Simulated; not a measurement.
Results of a calculation; reference values are marked as such.
Rn IV, configuration [Xe] 4f14 5d8 6s2 6p3 6d2 (not the ground configuration). Code: a radial shooting solver on a logarithmic mesh with Libxc functionals. Model: scalar-relativistic Kohn-Sham, B86b exchange with PBE correlation, spin-polarised, spherical densities, point nucleus; open shells are filled with parallel spins first (spin-orbit coupling, left out, can overturn this in heavy ions).

Radial electron density D(r) = 4 pi r^2 rho(r):

r (bohr),D(r) (e/bohr),spin D(r)
0.0009197,14.04,-0.000140
0.001256,21.49,-0.000205
0.001703,31.89,-0.000279
0.002308,46.02,-0.000340
0.003153,64.48,-0.000303
0.004273,85.08,0.0000393
0.005791,104.9,0.00117
0.007848,118.7,0.00412
0.01072,121.2,0.0110
0.01453,113.3,0.0242
0.01969,107.6,0.0459
0.0269,122.0,0.0756
0.03646,152.8,0.107
0.04941,164.7,0.157
0.06697,140.9,0.283
0.09149,133.0,0.466
0.124,156.3,0.371
0.168,130.1,0.00446
0.2296,91.44,0.458
0.3111,107.7,1.06
0.4217,83.83,0.142
0.5715,41.10,0.825
0.7807,29.25,2.93
1.058,17.59,2.44
1.434,8.135,2.37
1.959,4.723,3.03
2.655,2.204,1.92
3.598,0.5899,0.573
4.877,0.07817,0.0779
6.662,0.003092,0.00309

D(r) has 4 maxima, at r = 0.00974, 0.0464, 0.129, 0.326 bohr, and minima at 0.0192, 0.0825, 0.231 bohr, inside which lie 1.87, 10.92, 30.00 electrons.

Time and hardware: the run behind this took 0.45 s on one thread (processor not recorded).
